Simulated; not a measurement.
Ideal-gas functions of `FB1NC1F` at 800 K and 1 bar, from a frequency run at PBE0-D4/def2-TZVP.

Molar mass 76.84 g/mol, point group C1 (symmetry number 1), electronic degeneracy 1, moments of inertia 39.87, 147.151, 172.481 u Å². Harmonic wavenumbers (cm⁻¹, unscaled): 191, 363, 485, 533, 591, 736, 941, 1002, 1060, 1109, 1296, 1356, 1731, 3137, 3642.

Use S(trans) = R[1.5 ln M + 2.5 ln T − 1.1517]; rotational temperatures θ = 24.2544 K / I; S(rot) = R[ln(√π/σ · √(T³/θAθBθC)) + 1.5]; for each mode x = 1.438777 ν̃/T, S = R[x/(eˣ − 1) − ln(1 − e⁻ˣ)] and H = RT x/(eˣ − 1); 1 cm⁻¹ = 0.0119627 kJ/mol; R = 8.31446 J/(mol·K).

Question: By hand: the entropy, in J/(mol·K).

Answer: Translation 183.5. Rotation: θ = 0.6083, 0.1648, 0.1406 K, giving 118.3. Vibration, mode by mode: 17.24, 12.01, 9.71, 8.98, 8.19, 6.56, 4.87, 4.46, 4.10, 3.83, 2.94, 2.70, 1.58, 0.20, 0.09, in all 87.4. Electronic 0.0. Sum 389.2 J/(mol·K).

Question: By hand: H − E and G − E in kJ/mol, counted from the electronic energy.

Answer: Zero-point energy ½ × 18173 × 0.0119627 = 108.7; thermal vibration 38.9; translation, rotation and pV give 4 RT = 26.6. H − E = 174.2 kJ/mol, and G − E = 174.2 − 800 × 389.2/1000 = -137.2 kJ/mol.

Vibration gives 22 % of the entropy. The sum counts one conformer and one mirror image; others add a mixing term.

Wall times of runs on this molecule (7 atoms): PBE0-D4/def2-TZVP relaxation, 32 s; PBE0-D4/def2-TZVP vibrational analysis, 89 s. They ran on 2 threads of Arm Neoverse V1. The hosts were shared, so the times are rough. The program was a development build.
